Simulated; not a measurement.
cyclo-(Cl2GeNMe)2 (C₂H₆Cl₄Ge₂N₂) was relaxed with PBE-D4 (def2-SVP) in these states: charge +1 doublet, neutral singlet. The geometries follow in no particular order.

A:

```xyz
16

Ge   -0.3673   -0.4966   -1.1837
Cl    0.8690   -1.7011   -2.4934
Cl   -2.2812   -0.3000   -2.1760
N     0.4700    1.0467   -0.5879
C     1.4904    1.8459   -1.2462
Ge    0.3744    0.4986    1.1807
Cl   -0.7977    1.6928    2.5541
Cl    2.3126    0.2387    2.1137
N    -0.5236   -1.0010    0.5857
C    -1.4978   -1.8492    1.2485
H     2.4649    1.3207   -1.3631
H     1.1433    2.1528   -2.2544
H     1.6713    2.7789   -0.6738
H    -1.8681   -1.3695    2.1792
H    -2.3836   -2.0152    0.5991
H    -1.0767   -2.8425    1.5174
```

B:

```xyz
16

Ge   -0.817    1.154    0.102
Cl   -1.576    1.889    1.948
Cl   -1.428    2.344   -1.549
N    -1.013   -0.705   -0.155
C    -2.184   -1.517   -0.329
Ge    0.816   -1.158   -0.066
Cl    1.619   -1.970   -1.858
Cl    1.383   -2.296    1.638
N     1.015    0.709    0.119
C     2.187    1.526    0.265
H    -2.592   -1.834    0.664
H    -2.989   -0.955   -0.846
H    -1.952   -2.440   -0.899
H     3.064    1.065   -0.234
H     2.020    2.543   -0.146
H     2.448    1.647    1.346
```

Problem. Judge from the bond lengths which geometry belongs to which state (an estimate).

Solution. A is the neutral singlet (Ge1–Ge6 2.670 Å, Ge6–N9 1.846 Å, Ge6–Cl7 2.165 Å); B is the charge +1 doublet (Ge1–Ge6 2.836 Å, Ge6–N9 1.887 Å, Ge6–Cl7 2.125 Å).

Timing: of two timed runs behind this (PBE-D4/def2-SVP relaxation; inputs of 16 atoms), the shorter took 19 s of wall time and the longer 43 s, on one NVIDIA H100 GPU, with 2 threads of AMD EPYC 7R13. Launch command: `dft run in.yaml --threads 2 --pin off --events-out ev --progress --plain --max-ram 31744MiB --backend cuda --devices 0, --max-vram 18GiB`. The hosts and some GPUs were shared, so the times are rough. The program was a development build.
